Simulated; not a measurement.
All-electron atom: Te II in [Kr] 4d9 5s2 5p3 6p1 (not the ground configuration).

Method: non-relativistic Kohn-Sham, BLYP, spin-polarised, spherical densities, point nucleus; open shells are filled with parallel spins first (spin-orbit coupling, left out, can overturn this in heavy ions); relativity is left out, which matters for an element this heavy; computed with a radial shooting solver on a logarithmic mesh with Libxc functionals.

Energy parts (hartree):
total: -6612.10610
kinetic: 6609.96634
electron-nucleus: -15664.46496
Hartree: 2612.91217
exchange-correlation: -170.51965

Orbitals (lengths in bohr, moments of r in powers of bohr):
\begin{tabular}{lrrrr}
orbital & occ. & eigenvalue (hartree) & <r> & <1/r> \\ \hline
1s up & 1 & -1118.073 & 0.02924 & 51.47 \\
1s down & 1 & -1118.068 & 0.02924 & 51.47 \\
2s up & 1 & -168.0775 & 0.1260 & 11.80 \\
2s down & 1 & -168.0626 & 0.1260 & 11.80 \\
2p up & 3 & -157.7870 & 0.1074 & 11.81 \\
2p down & 3 & -157.7737 & 0.1074 & 11.81 \\
3s up & 1 & -34.04212 & 0.3358 & 4.286 \\
3s down & 1 & -34.03222 & 0.3357 & 4.286 \\
3p up & 3 & -29.74290 & 0.3263 & 4.212 \\
3p down & 3 & -29.73158 & 0.3263 & 4.212 \\
3d up & 5 & -21.75591 & 0.2969 & 4.078 \\
3d down & 5 & -21.74103 & 0.2969 & 4.078 \\
4s up & 1 & -6.40400 & 0.7899 & 1.747 \\
4s down & 1 & -6.35586 & 0.7900 & 1.746 \\
4p up & 3 & -4.91479 & 0.8268 & 1.645 \\
4p down & 3 & -4.86679 & 0.8267 & 1.645 \\
4d up & 5 & -2.38681 & 0.9427 & 1.405 \\
4d down & 4 & -2.33747 & 0.9404 & 1.407 \\
5s up & 1 & -1.07762 & 1.984 & 0.6533 \\
5s down & 1 & -0.99651 & 1.996 & 0.6525 \\
5p up & 3 & -0.72586 & 2.271 & 0.5663 \\
5p down & 0 & -0.64902 & 2.322 & 0.5562 \\
5d up & 0 & -0.26542 & 3.496 & 0.3672 \\
6s up & 0 & -0.26078 & 4.933 & 0.2564 \\
6p up & 1 & -0.18742 & 5.884 & 0.2133 \\
\end{tabular}

The highest occupied level is 6p up at -5.100 eV. The configuration is held as typed, so some empty levels lie below it. Virial ratio -V/T = 2.00032.

Time and hardware: the calculation behind this needed 0.23 s on one thread (processor not recorded).
